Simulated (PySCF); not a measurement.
Screening by computed properties: pick the candidate that meets the target.

Each SMILES stands for a single optimised conformer of the isolated species, non-relativistic unless stated; the electronic structure was computed with PySCF and density fitting.

The conformers computed, where there is a choice (atom-mapped SMILES and torsion angles):
- `[CH3:1][CH2:2][NH:3][C:4](=[O:5])[CH2:6][O:7][CH3:8]`: C1–C2–N3–C4 -114°, C2–N3–C4–O5 -4°, N3–C4–C6–O7 -2°, C4–C6–O7–C8 180°
- `[CH2:1]=[CH:2][C+:3]([CH3:4])[C:5](=[CH2:6])[CH3:7]`: C1–C2–C3–C4 -10°, C2–C3–C5–C6 27°
- `[F:1][CH2:2][SiH2:3][S:4][SiH3:5]`: F1–C2–Si3–S4 68°, C2–Si3–S4–Si5 -46°
- `[CH3:1][S:2][c:3]1[cH:4][cH:5][p:6][cH:7][n:8]1`: C1–S2–C3–C4 180°
- `[CH2:1]=[CH:2][O:3][Si@@H:4]([Cl:5])[C:6]#[C:7][CH3:8]`: C1–C2–O3–Si4 2°, C2–O3–Si4–Cl5 63°
- `[CH3:1][O:2][CH2:3][C:4](=[O:5])[N:6]([CH3:7])[CH3:8]`: C1–O2–C3–C4 67°, O2–C3–C4–O5 -122°, C3–C4–N6–C7 177°
- `[CH3:1][NH:2][C:3](=[O:4])[CH2:5][CH2:6][O:7][CH3:8]`: C1–N2–C3–O4 -3°, N2–C3–C5–C6 -56°, C3–C5–C6–O7 74°, C5–C6–O7–C8 -179°

The conformers of `N#CC[C@H]1C=NCC1` aren't listed.

**Question.** Wanted: electronic spatial extent ⟨r²⟩ about the centre of nuclear charge above 1400 bohr² (PBE0/def2-SVPD) and lowest singlet excitation below 4.1 eV (TDDFT PBE0/def2-SVPD), at GFN2-xTB geometries. Which candidate meets both?
A. `CSc1ccpcn1`
B. `Clc1cpccn1`
C. `C=C[C+](C)C(=C)C`
D. `FC[SiH2]S[SiH3]`
E. `C(NC(COC)=O)C`

**Answer.** A. Computed values:
```
         species  electronic spatial extent ⟨r²⟩ about the centre of nuclear charge  lowest singlet excitation
C=C[C+](C)C(=C)C                                                          873 bohr²                    3.87 eV
 FC[SiH2]S[SiH3]                                                          975 bohr²                    5.74 eV
      Clc1cpccn1                                                         1049 bohr²                    4.17 eV
   C(NC(COC)=O)C                                                         1364 bohr²                    5.96 eV
      CSc1ccpcn1                                                         1443 bohr²                    4.05 eV
```

**Question.** Wanted: smallest rotational constant between 0.94 GHz and 2 GHz (GFN2-xTB) and static isotropic polarisability below 84 au (PBE0/def2-SVPD), at GFN2-xTB geometries. Which candidate meets both?
A. `CCNC(=O)COC`
B. `C=CO[Si@@H](Cl)C#CC`
C. `Fc1cc[nH]c1`
D. `COCC(=O)N(C)C`
E. `C([C+](C=C)C)(C)=C`
F. `CSc1ccpcn1`
G. `Clc1cpccn1`

**Answer.** D. Computed values:
```csv
species,smallest rotational constant,static isotropic polarisability
C=CO[Si@@H](Cl)C#CC,0.596 GHz,101.8 au
CSc1ccpcn1,0.745 GHz,116.5 au
CCNC(=O)COC,0.877 GHz,79.3 au
Clc1cpccn1,0.997 GHz,89.8 au
COCC(=O)N(C)C,1.238 GHz,77.8 au
C([C+](C=C)C)(C)=C,1.407 GHz,88.1 au
Fc1cc[nH]c1,2.511 GHz,51.3 au
```

**Question.** Wanted: HOMO–LUMO gap above 7.6 eV (PBE0/def2-SVPD) and HOMO energy above -7.9 eV (PBE0/def2-SVPD), at GFN2-xTB geometries. Which candidate meets both?
A. `Clc1cpccn1`
B. `N#CC[C@H]1C=NCC1`
C. `CCNC(=O)COC`
D. `CNC(=O)CCOC`
E. `C=C[C+](C)C(=C)C`

**Answer.** C. Computed values:
| species | HOMO–LUMO gap | HOMO energy |
| --- | --- | --- |
| C=C[C+](C)C(=C)C | 4.12 eV | -12.69 eV |
| Clc1cpccn1 | 5.53 eV | -7.95 eV |
| N#CC[C@H]1C=NCC1 | 7.28 eV | -7.79 eV |
| CNC(=O)CCOC | 7.48 eV | -7.10 eV |
| CCNC(=O)COC | 7.79 eV | -7.27 eV |

**Question.** Wanted: lowest triplet excitation (Tamm–Dancoff) between 4 eV and 5 eV (TDA PBE0/def2-SVPD) and dipole moment below 2.6 D (PBE0/def2-SVPD), at GFN2-xTB geometries. Which candidate meets both?
A. `CNC(=O)CCOC`
B. `COCC(=O)N(C)C`
C. `CSc1ccpcn1`
D. `ClC1=NC=CP=C1`
E. `CCNC(=O)COC`
F. `C=CO[Si@@H](Cl)C#CC`

**Answer.** F. Computed values:
```
            species  lowest triplet excitation (Tamm–Dancoff)  dipole moment
         CSc1ccpcn1                                   2.80 eV         0.78 D
      ClC1=NC=CP=C1                                   3.45 eV         2.28 D
C=CO[Si@@H](Cl)C#CC                                   4.36 eV         2.06 D
      COCC(=O)N(C)C                                   4.79 eV         2.83 D
        CNC(=O)CCOC                                   5.29 eV         4.39 D
        CCNC(=O)COC                                   5.40 eV         3.63 D
```

Run times: 10 timed runs behind this (TDDFT PBE0/def2-SVPD; inputs of 10 to 19 atoms) took 15 s to 2.6 min of wall time each (median 64 s), on one thread of various Arm Neoverse and Intel Xeon processors (where recorded). Some hosts were shared with other jobs, which can slow a run.
